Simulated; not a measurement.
The numbers below are computed, except where a source is named.
Fractional charge and spin in the 6p shell of radon: the spin-up occupation runs from 2 to 3 and the spin-down occupation from 2 to 3; the fullest corner is Rn, [Hg] 6p(up 3, down 3). Code: a radial shooting solver on a logarithmic mesh with Libxc functionals. Model: scalar-relativistic Kohn-Sham, PBEsol, spin-polarised, spherical densities, finite nucleus; Fermi nuclear charge, rms radius of each element as measured or else 0.836 A^(1/3) + 0.57 fm. Energy (eV) minus the two flat planes that join the four corners (they meet along the diagonal where the two added fractions sum to one electron); zero is where a piecewise linear energy would lie.

down \ up       2    2.25     2.5    2.75       3
2           0.000  -0.823  -1.091  -0.814   0.000
2.25       -0.823  -1.048  -0.731   0.120  -0.747
2.5        -1.091  -0.731   0.160  -0.670  -0.988
2.75       -0.814   0.120  -0.670  -0.951  -0.735
3           0.000  -0.747  -0.988  -0.735   0.000

Corners above the fullest one (they belong to Rn+ and the next ion): (up 3, down 2) 11.624 eV, (up 2, down 3) 11.624 eV, (up 2, down 2) 32.218 eV. With half an added electron in each spin the energy lies 0.160 eV from the planes, and with half an added electron in spin up alone -1.091 eV. The planes are only a guide here: the flat-plane condition holds for ground states with one frontier orbital, while this shell is degenerate and averaged over m.

Run times: 15 timed runs behind this needed 0.3 to 0.32 s of wall time each (median 0.31 s), on one thread (processor not recorded).
